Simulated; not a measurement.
Born–Oppenheimer molecular dynamics of C₂H₇Ga (10 atoms, charge 0, multiplicity 1). It starts at the highest image of a converged band. Of that band: A structure lower than the last end lies on the path between it and the top, so the climb from that side starts below the end, which may itself be a saddle point or a shallow side well. Neighbouring images differ by up to 1.7 eV, so the band resolves the path poorly. A vibrational analysis at the climbing image gives one clearly imaginary mode, 1283i cm⁻¹: a first-order saddle point.

The calculation used RKS PBE0-D4/def2-mTZVP.

| Quantity | Value |
| --- | --- |
| ensemble | NVE (velocity Verlet) |
| time step | 0.5 fs |
| steps asked | 200 |
| starting velocities drawn for | 300 K |
| seed | 4167 |

First frame:

```xyz
10
Properties=species:S:1:pos:R:3
Ga 0.622 0.113 -0.521
H 0.201 -0.027 1.287
H 1.483 0.103 0.802
C -1.304 -0.012 -1.016
H -1.685 -0.940 -0.581
H -1.817 0.796 -0.488
C -1.552 0.050 -2.514
H -2.623 -0.014 -2.736
H -1.184 0.980 -2.952
H -1.062 -0.770 -3.044
```

How far do the bonds stretch over the last three quarters of this one trajectory? (Pairs bonded in most of those frames.)


```tsv
bond	mean (Å)	spread (Å)	shortest	longest
Ga1–H2	1.662	0.105	1.50	1.88
Ga1–H3	1.656	0.100	1.44	1.80
Ga1–C4	2.054	0.146	1.77	2.27
C4–H5	1.098	0.012	1.07	1.12
C4–H6	1.102	0.022	1.06	1.15
C4–C7	1.530	0.047	1.45	1.61
C7–H8	1.102	0.030	1.05	1.15
C7–H9	1.096	0.015	1.07	1.13
C7–H10	1.096	0.010	1.08	1.12
```

Mean temperature of the second half: 1319 K. The conserved energy stayed within 0.24 meV per atom of its start (net change -0.012 meV per atom), so the integration is sound. The kinetic energy rose, since the run started high on the potential surface and went downhill. A run of 0.1 ps of so small a system gives no equilibrium averages. The orbitals stay closed-shell, which can raise the energy where a bond breaks towards radicals; this wasn't checked here.

Run time: 7.8 min on 2 threads of Arm Neoverse V1, on a shared host, peak memory 0.19 GiB.
